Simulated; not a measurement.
Question: Coulomb parameter of the 5f shell of the uranium ion U+ in the model configuration [Rn] 5f4 7s1, as a second difference U = [E(n + 0.5) + E(n - 0.5) - 2 E(n)] / (0.5)^2 with all orbitals relaxed. "Bare": the charge of the atom changes with n. "Screened": the 7s shell takes up the change at fixed total charge, which measures U(5f,5f) + U(7s,7s) - 2 U(5f,7s). Method: Dirac Kohn-Sham, BLYP, spin-unpolarised, spherical densities, finite nucleus; open shells are shared between the two j in proportion to 2j + 1; Fermi nuclear charge, rms radius 5.8571 fm; computed with a radial shooting solver on a logarithmic mesh with Libxc functionals. Estimate both.

Answer: U(bare) = 9.606 eV, U(screened by 7s) = 2.362 eV.

Timing: 5 timed runs behind this took 0.26 to 0.29 s of wall time each (median 0.27 s), on one thread (processor not recorded).
